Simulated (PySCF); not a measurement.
An unknown shows these calculated signals:

1H NMR (400 MHz, computed): δ 7.90 (q, 1H), 7.60 (m, 2H), 7.23 (t, 1H), 6.81 (d, 2H), 1.88 (d, 3H).

13C{1H} NMR (computed): δ 163.9 (CH), 155.7 (C), 134.5 (CH), 126.9 (CH), 121.4 (CH), 20.9 (CH3).

[PySCF 2.14: coordinates at the GFN2-xTB level; σ from GIAO-PBE0/pcSseg-1; equivalent nuclei averaged; non-relativistic; one conformer; in vacuum]

δ = σ(ref) − σ, references computed at the same level: 1H and 13C vs TMS.

Which of these does the molecule contain: a three-membered ring, an aldehyde, a benzene ring, an amide?

Answers


- A three-membered ring: no.
- An aldehyde: no.
- A benzene ring: yes.
- An amide: no.

The data belong to SMILES C/C=N\c1ccccc1, C8H9N; they needn't prove each group on their own.

Carbon signals by region: 1 in the far downfield region (above 160 ppm), 4 in the sp2 and nitrile region (100–160 ppm), 1 below 50 ppm. Above 160 ppm: 163.9, C=N carbon.

Shifts are as computed. Against solution values, carbons near 30 ppm lie about +3 ppm off and those near 130 ppm about +5 ppm. Of 1211 compounds with measured shifts, 218 miss one by over three times the rms of a fit or turn the order of signals round; such compounds aren't used in these exercises. Multiplicities follow the n + 1 count of equivalent neighbours, as no J values were calculated; m marks all less simple cases, F and P coupling included.

The PBE0/pcSseg-1 NMR shielding run behind this (18 atoms in its input) took 2.6 min of wall time on one thread of Intel Xeon at 2.5 GHz, with a peak memory of 0.86 GiB. The host was shared with other jobs, which can slow a run.
